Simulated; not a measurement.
A nudged elastic band was laid between two geometries of GeH4O + H2S (9 atoms, charge 0, multiplicity 1).

Computed with RKS PBE0-D4/def2-SVP.

* movable images: 5
* climbing image: yes
* spring: 5.0 eV/Å²
* optimiser: quadratic models (default)
* start path: through a guess of the saddle point
* force threshold: 0.05 eV/Å
* iteration limit: 60
* end points: relaxed

First end point:

```xyz
9
Properties=species:S:1:pos:R:3
Ge -0.064 -0.444 -0.152
H 0.185 -0.863 1.309
H 1.235 -0.312 -0.947
O -0.800 1.196 -0.204
H -1.705 1.212 0.126
H -1.040 -1.432 -0.824
S 1.798 2.563 1.334
H 1.267 2.246 2.533
H 0.624 2.333 0.689
```

Last end point:

```xyz
9
Properties=species:S:1:pos:R:3
Ge -0.516 0.446 -0.121
H 3.105 -0.452 1.756
H 0.795 0.079 -0.822
O -1.329 1.519 -1.282
H -2.148 1.888 -0.933
H -1.394 -0.762 0.249
S -0.158 1.480 1.820
H 0.693 2.388 1.292
H 2.451 -0.087 1.904
```

(1) What changes between the two ends?

(2) Give the energies along the band, and the barrier.

(3) What is the geometry of the highest image?

Answers

(1) Bonds broken: Ge1–H2, S7–H9. Bonds formed: Ge1–S7, H2–H9. GeH4O + H2S becomes GeH4OS + H2.

(2) It converged. The highest image is number 4 of 0 to 6, 1.95 eV above the first end and 2.14 eV above the last; the last end lies 0.19 eV below the first. Beside the main top the profile has a ripple of under 15 meV (maxima at images 2, 4), which may be a very shallow well or noise. Neighbouring images differ by up to 1.9 eV, so the band resolves the path poorly. A vibrational analysis at the climbing image gives one clearly imaginary mode, 1186i cm⁻¹: a first-order saddle point. The orbitals stay closed-shell, which can raise the energy where a bond breaks towards radicals; this wasn't checked here.

```csv
image,path coordinate (Å),energy (eV),Ge1–H2 (Å),S7–H9 (Å),Ge1–S7 (Å)
0,0.00,0.00,1.54,1.36,3.84
1,2.73,0.00,1.55,1.35,3.94
2,5.47,0.02,1.54,1.35,4.25
3,8.20,0.01,1.55,1.35,4.20
4,10.94,1.95,1.84,1.73,2.67
5,12.51,0.02,2.84,2.52,2.25
6,14.08,-0.19,4.18,3.05,2.23
```

(3) 
```xyz
9
Properties=species:S:1:pos:R:3:forces:R:3
Ge 0.007 0.034 -0.038 0.00 0.00 0.00
H 1.441 -0.251 1.079 0.00 0.00 0.00
H 0.853 -0.704 -1.096 0.00 0.00 0.00
O -0.637 1.307 -1.093 0.00 0.00 0.00
H -1.125 1.957 -0.571 0.00 0.00 0.00
H -0.982 -0.829 0.752 0.00 0.00 0.00
S 0.015 1.821 1.945 0.00 0.00 0.00
H 0.858 2.667 1.311 0.00 0.00 0.00
H 1.072 0.497 1.573 0.00 0.00 0.00
```

Run time: 8.4 min on 2 threads of Intel(R) Xeon(R) Platinum 8259CL CPU @ 2.50GHz (Skylake/Cascade Lake), with other jobs on the host, peak memory 0.25 GiB.
